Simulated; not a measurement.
Np IV, 90 electrons, occupied as [Xe] 4f14 5d10 5f4 6s1.75 6p6 6d0.25 (fractional occupations, a model configuration). All-electron calculation, Dirac Kohn-Sham, PBE, spin-unpolarised, spherical densities, finite nucleus; open shells are shared between the two j in proportion to 2j + 1; Fermi nuclear charge, rms radius 5.7436 fm. Program: a radial shooting solver on a logarithmic mesh with Libxc functionals.

Normalised radial functions P(r) = r R(r) (large component), r in bohr:

```
   r/bohr * 5f5/2, o 5f7/2, + 6d5/2 (the largest magnitude, 0.923, reaches the edge; | marks zero, & curves that meet)
0.0006264                             &
0.0007292                             &
 0.000849                             &
0.0009883                             &
  0.00116                             &
  0.00135                             &
 0.001572                             &
  0.00183                             &
  0.00213                             &
  0.00248                             &
 0.002887                             &
 0.003361                             &
 0.003913                             &
 0.004592                             &
 0.005345                             &
 0.006223                             &
 0.007245                             &
 0.008434                             &
 0.009818                             &
  0.01143                             &
  0.01331                             &
  0.01549                             &
  0.01818                             &
  0.02116                             &+
  0.02464                             &+
  0.02868                             &+
  0.03339                             & +
  0.03887                             & +
  0.04525                             |& +
  0.05268                             |& +
  0.06133                             |o* +
  0.07197                             | & +
  0.08378                             |  & +
  0.09754                             |   +&
   0.1136                             |   + &
   0.1322                             | +     &
   0.1539                             +         &
   0.1792                           + |           &
   0.2086                         +   |            &
   0.2428                       +     |            &
   0.2849                       +     |           &
   0.3317                        +    |        &
   0.3862                           + |   &
   0.4496                           & | +
   0.5233                    *o       |     +
   0.6093             *o              |        +
   0.7093        &                    |         +
   0.8257    &                        |       +
   0.9613  &                          |   +
    1.128  *o                      +  |
    1.313     &              +        |
    1.529        &     +              |
     1.78          +o*                |
    2.072        +      o*            |
    2.412        +          &         |
    2.808           +          &      |
    3.269              +          &   |
    3.806                  +       o* |
    4.466                      +     &|
    5.199                         +  o*
    6.053                           + &
    7.046                            +&
    8.203                             &
```

5f5/2: eigenvalue -28.269 eV, 1 radial node at r = 0.425 bohr, <r> = 1.32 bohr, 90 % of the charge inside 2.11 bohr. 5f7/2: eigenvalue -27.252 eV, 1 radial node at r = 0.431 bohr, <r> = 1.36 bohr, 90 % of the charge inside 2.17 bohr. 6d5/2: eigenvalue -22.516 eV, 3 radial nodes at r = 0.155, 0.412, 1.06 bohr, <r> = 2.53 bohr, 90 % of the charge inside 3.72 bohr.

The calculation behind this took 0.2 s of wall time on one thread of Arm Neoverse V2. The host was shared with other jobs.
